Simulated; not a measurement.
Coupled-cluster diagnostics for Ag(CO)(SeMe) (C2H3AgOSe).

Geometry of the singlet (PBE-D4/def2-SVP):

```xyz
8

Ag   -0.772    0.927   -0.971
C    -1.493    0.784   -2.836
O    -1.895    0.671   -3.904
Se    0.076    1.147    1.280
C     0.901   -0.638    1.552
H     0.148   -1.442    1.466
H     1.313   -0.639    2.579
H     1.723   -0.810    0.834
```

In the def2 sets Ag takes a core potential; there is no spin–orbit coupling. Correlated methods freeze 12 core orbitals; core or outer-core shells of Ag, Se are correlated, in sets that lack core-valence functions.

Geometry of the charge 0 triplet (PBE-D4/def2-SVP):

| atom | x (Å) | y (Å) | z (Å) |
| --- | --- | --- | --- |
| Ag1 | -0.966 | -1.060 | -0.782 |
| C2 | -0.306 | -2.789 | -1.823 |
| O3 | -0.521 | -3.941 | -1.825 |
| Se4 | -0.738 | 1.498 | -0.515 |
| C5 | 0.454 | 1.566 | 1.032 |
| H6 | 0.146 | 0.821 | 1.790 |
| H7 | 0.456 | 2.591 | 1.447 |
| H8 | 1.474 | 1.313 | 0.677 |

(1) Estimate the CCSD(T) correlation energy, the shares of MP2 and (T), T1 and the reference's ⟨S²⟩ for: charge 0, singlet, own geometry in def2-SVP; charge 0, triplet, own geometry in def2-SVP; charge 1, doublet, vertical in def2-SVP; and the rough time on 4 threads of Arm Neoverse V1 on a shared host.

Answers

(1) 
| state | basis | correlation (eV) | MP2 share (%) | (T) share (%) | T1 | ⟨S²⟩ (pure) | wall time |
| --- | --- | --- | --- | --- | --- | --- | --- |
| charge 0, singlet, own geometry | def2-SVP | -29.453 | 96.8 | 3.4 | 0.017 | 0.00 (0.00) | 25 s |
| charge 0, triplet, own geometry | def2-SVP | -28.825 | 95.8 | 3.3 | 0.023 | 2.04 (2.00) | 2 min |
| charge 1, doublet, vertical | def2-SVP | -28.555 | 96.4 | 3.3 | 0.016 | 0.76 (0.75) | 95 s |
Customary marks for T1 are 0.02 (closed shells), 0.045 (open shells) and about 0.05 (3d metals). T1 exceeds 0.02 in 1 of 3 rows and 0.045 in 0; the higher it lies, the less the single-reference result can be trusted.
